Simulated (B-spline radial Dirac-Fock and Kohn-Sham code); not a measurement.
# Magnetic form factor of the 3d shell of U⁷⁰⁺

System: the U⁷⁰⁺ ion, [Ar] 3d4.

The computed values come from a radial B-spline solver: Dirac-Fock densities. ⟨j_K⟩ is the integral of the 3d radial density with the spherical Bessel function j_K(4πsr), s = sin θ/λ.

```
s (Å⁻¹)    ⟨j0⟩    ⟨j2⟩    ⟨j4⟩
      0  1.0000  0.0000  0.0000
   0.05  0.9996  0.0001  0.0000
    0.1  0.9986  0.0006  0.0000
   0.15  0.9968  0.0013  0.0000
    0.2  0.9944  0.0023  0.0000
   0.25  0.9912  0.0035  0.0000
    0.3  0.9873  0.0051  0.0000
   0.35  0.9828  0.0069  0.0000
    0.4  0.9776  0.0089  0.0000
   0.45  0.9717  0.0112  0.0001
    0.5  0.9652  0.0138  0.0001
    0.6  0.9503  0.0197  0.0002
    0.7  0.9329  0.0264  0.0003
    0.8  0.9133  0.0340  0.0005
    0.9  0.8916  0.0423  0.0008
      1  0.8679  0.0512  0.0012
    1.1  0.8425  0.0607  0.0017
    1.2  0.8154  0.0706  0.0023
    1.4  0.7575  0.0913  0.0041
    1.6  0.6956  0.1125  0.0066
```

Radial moments of the shell: ⟨r²⟩ = 0.01922, ⟨r⁴⟩ = 0.0006172, ⟨r⁶⟩ = 2.981e-05 in powers of bohr.
